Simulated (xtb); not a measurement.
C4H13AlN, charge +1, triplet, at a GFN2-xTB geometry of the parent state (such geometries of metal compounds can be far from the true shape) (a state made from the parent by changing its charge; the spin is typed, not shown lowest); GFN1-xTB run with xtb.

xtb was given this input:
```
$ xtb mol.xyz --gfn 1 --chrg 1 --uhf 2 --json

# file mol.xyz
19

Al    -1.59979072    -0.88786746    -0.40362325
H     -1.14503255    -2.39544136    -0.09897162
H     -1.35171419    -0.61314711    -1.96399238
C     -0.34890626     2.11541956     0.52010680
C      0.55742139     1.22202877    -0.31216783
N      0.41448270    -0.19746673     0.00760812
C      1.30725082    -0.96939952    -0.84313427
C      0.71112744    -0.48363466     1.40074643
H     -1.35034951     1.66912963     0.54156864
H      0.01323049     2.22928944     1.53870110
H     -0.41001572     3.10128350     0.06729033
H      0.27856090     1.32626235    -1.36469672
H      1.60694945     1.53391976    -0.19885799
H      1.06790300    -0.76990160    -1.88578293
H      1.14148954    -2.02875673    -0.65723038
H      2.35858774    -0.72420002    -0.65673259
H      1.72635370    -0.17493996     1.67377588
H     -0.00712208     0.02066504     2.04483164
H      0.60569914    -1.55610371     1.56063546
```

### Question
Predict the main parts of the log of this xtb run.

### Answer

```
   ID    Z sym.   atoms
    1   13 Al     1
    2    1 H      2, 3, 9-19
    3    6 C      4, 5, 7, 8
    4    7 N      6

           -------------------------------------------------
          |                Calculation Setup                |
           -------------------------------------------------

           -------------------------------------------------
          |                 G F N 1 - x T B                 |
           -------------------------------------------------

          ...................................................
          :                      SETUP                      :
          :.................................................:
          :  # basis functions                  56          :
          :  # atomic orbitals                  55          :
          :  # shells                           39          :
          :  # electrons                        36          :
          :  # halogen bonds                     0          :
          :  max. iterations                   250          :
          :  Hamiltonian                  GFN1-xTB          :
          :  restarted?                      false          :
          :  GBSA solvation                  false          :
          :  PC potential                    false          :
          :  electronic temp.          300.0000000     K    :
          :  accuracy                    1.0000000          :
          :  -> integral cutoff          0.2500000E+02      :
          :  -> integral neglect         0.1000000E-07      :
          :  -> SCF convergence          0.1000000E-05 Eh   :
          :  -> wf. convergence          0.2000000E-04 e    :
          :  Broyden damping             0.4000000          :
          :  net charge                          1          :
          :  unpaired electrons                  2          :
          ...................................................

 iter      E             dE          RMSdq      gap      omega  full diag
   1    -19.4453803 -0.194454E+02  0.667E+00    5.06       0.0  T
   2    -19.5536956 -0.108315E+00  0.448E+00    4.15       1.0  T
   3    -19.5148119  0.388837E-01  0.240E+00    5.20       1.0  T
   4    -19.5761493 -0.613374E-01  0.840E-01    4.66       1.0  T
   5    -19.5501133  0.260360E-01  0.112E+00    5.03       1.0  T
   6    -19.5867510 -0.366377E-01  0.560E-01    4.82       1.0  T
   7    -19.5934757 -0.672465E-02  0.341E-01    4.86       1.0  T
   8    -19.5966477 -0.317208E-02  0.167E-01    4.90       1.0  T
   9    -19.5964556  0.192149E-03  0.182E-01    4.90       1.0  T
  10    -19.5966194 -0.163780E-03  0.171E-01    4.87       1.0  T
  11    -19.5977136 -0.109425E-02  0.181E-02    4.89       1.3  T
  12    -19.5977161 -0.243575E-05  0.161E-02    4.89       1.4  T
  13    -19.5977257 -0.964556E-05  0.172E-03    4.89      13.4  T
  14    -19.5977258 -0.108793E-06  0.266E-04    4.89      86.2  T
  15    -19.5977258  0.963956E-08  0.571E-04    4.89      40.2  T
  16    -19.5977258 -0.122782E-07  0.250E-05    4.89     917.4  T
  17    -19.5977258  0.133085E-10  0.310E-05    4.89     740.5  T

   *** convergence criteria satisfied after 17 iterations ***

 transition dipole moment (au) for excitation:          18          19
     X       Y       Z
   0.2457  -0.5746   0.7470  total (au/Debye):    0.974   2.476
 dE (eV)             :    3.023
 oscillator strength :  0.99345E-01

         :::::::::::::::::::::::::::::::::::::::::::::::::::::
         ::                     SUMMARY                     ::
         :::::::::::::::::::::::::::::::::::::::::::::::::::::
         :: total energy             -19.376186938972 Eh    ::
         :: gradient norm              0.055627733326 Eh/a0 ::
         :: HOMO-LUMO gap              4.886892090580 eV    ::
         ::.................................................::
         :: SCC energy               -19.597725818515 Eh    ::
         :: -> electrostatic           0.095889042966 Eh    ::
         :: repulsion energy           0.229639090429 Eh    ::
         :: dispersion energy         -0.008100210886 Eh    ::
         :: halogen bond corr.         0.000000000000 Eh    ::
         :: add. restraining           0.000000000000 Eh    ::
         :: total charge               1.000000000000 e     ::
         :::::::::::::::::::::::::::::::::::::::::::::::::::::

           -------------------------------------------------
          |                Property Printout                |
           -------------------------------------------------

    * Orbital Energies and Occupations

         #    Occupation            Energy/Eh            Energy/eV
      -------------------------------------------------------------
         1        2.0000           -0.9811087             -26.6973
       ...           ...                  ...                  ...
         7        2.0000           -0.7514174             -20.4471
         8        2.0000           -0.7368333             -20.0503
         9        2.0000           -0.7168806             -19.5073
        10        2.0000           -0.7019498             -19.1010
        11        2.0000           -0.6916567             -18.8209
        12        2.0000           -0.6867933             -18.6886
        13        2.0000           -0.6815547             -18.5460
        14        2.0000           -0.6685861             -18.1932
        15        2.0000           -0.6665804             -18.1386
        16        2.0000           -0.6552772             -17.8310
        17        1.6892           -0.6185250             -16.8309
        18        1.3108           -0.6170117             -16.7897
        19        1.0000           -0.5059248             -13.7669 (HOMO)
        20                         -0.3263348              -8.8800 (LUMO)
        21                         -0.3114640              -8.4754
        22                         -0.3045959              -8.2885
        23                         -0.3007578              -8.1840
        24                         -0.2874846              -7.8229
        25                         -0.2799446              -7.6177
        26                         -0.2455403              -6.6815
        27                         -0.2397211              -6.5231
        28                         -0.2358892              -6.4189
        29                         -0.2290257              -6.2321
        30                         -0.2172685              -5.9122
       ...                                ...                  ...
        55                          0.8273272              22.5127
      -------------------------------------------------------------
                  HL-Gap            0.1795900 Eh            4.8869 eV
             Fermi-level           -0.5169491 Eh          -14.0669 eV

  Mulliken/CM5 charges         n(s)   n(p)   n(d)
     1Al    0.38564  0.24185   1.492  0.955  0.167
     2H    -0.02032  0.05357   1.020  0.000  0.000
     3H    -0.00075  0.07334   1.001  0.000  0.000
     4C    -0.08737 -0.23384   1.016  3.071  0.000
     5C     0.07543  0.02415   1.026  2.898  0.000
     6N    -0.20372 -0.50898   1.504  3.700  0.000
     7C     0.04522 -0.04474   1.005  2.950  0.000
     8C     0.04604 -0.04252   1.002  2.952  0.000
     9H     0.05022  0.10881   0.950  0.000  0.000
    10H     0.06228  0.11627   0.938  0.000  0.000
    11H     0.07948  0.13181   0.921  0.000  0.000
    12H     0.06157  0.12965   0.938  0.000  0.000
    13H     0.07135  0.13538   0.929  0.000  0.000
    14H     0.06771  0.13194   0.932  0.000  0.000
    15H     0.06947  0.13412   0.931  0.000  0.000
    16H     0.07573  0.13680   0.924  0.000  0.000
    17H     0.08087  0.14198   0.919  0.000  0.000
    18H     0.06913  0.13379   0.931  0.000  0.000
    19H     0.07201  0.13662   0.928  0.000  0.000

Wiberg/Mayer (AO) data.
largest (>0.10) Wiberg bond orders for each atom

 ---------------------------------------------------------------------------
     #   Z sym  total        # sym  WBO       # sym  WBO       # sym  WBO
 ---------------------------------------------------------------------------
     1  13 Al   1.956 --     2 H    0.669     3 H    0.658     6 N    0.314
     2   1 H    0.717 --     1 Al   0.669
     3   1 H    0.695 --     1 Al   0.658
     4   6 C    3.986 --     5 C    1.016    10 H    0.977    11 H    0.974
                             9 H    0.939
     5   6 C    3.916 --     4 C    1.016    12 H    0.956     6 N    0.946
                            13 H    0.946
     6   7 N    3.217 --     8 C    0.969     7 C    0.964     5 C    0.946
                             1 Al   0.314
     7   6 C    3.927 --     6 N    0.964    14 H    0.961    16 H    0.959
                            15 H    0.954
     8   6 C    3.925 --     6 N    0.969    18 H    0.963    19 H    0.960
                            17 H    0.950
     9   1 H    1.008 --     4 C    0.939
    10   1 H    0.995 --     4 C    0.977
    11   1 H    0.992 --     4 C    0.974
    12   1 H    0.997 --     5 C    0.956
    13   1 H    0.968 --     5 C    0.946
    14   1 H    1.004 --     7 C    0.961
    15   1 H    1.004 --     7 C    0.954
    16   1 H    0.977 --     7 C    0.959
    17   1 H    0.969 --     8 C    0.950
    18   1 H    0.996 --     8 C    0.963
    19   1 H    0.996 --     8 C    0.960
 ---------------------------------------------------------------------------

Topologies differ in total number of bonds
Writing topology from bond orders to xtbtopo.mol

 dipole moment from electron density (au)
     X       Y       Z
   0.2707  -0.1850   0.0327  total (Debye):    0.837

           -------------------------------------------------
          | TOTAL ENERGY              -19.376186938972 Eh   |
          | GRADIENT NORM               0.055627733326 Eh/α |
          | HOMO-LUMO GAP               4.886892090580 eV   |
           -------------------------------------------------

normal termination of xtb
```
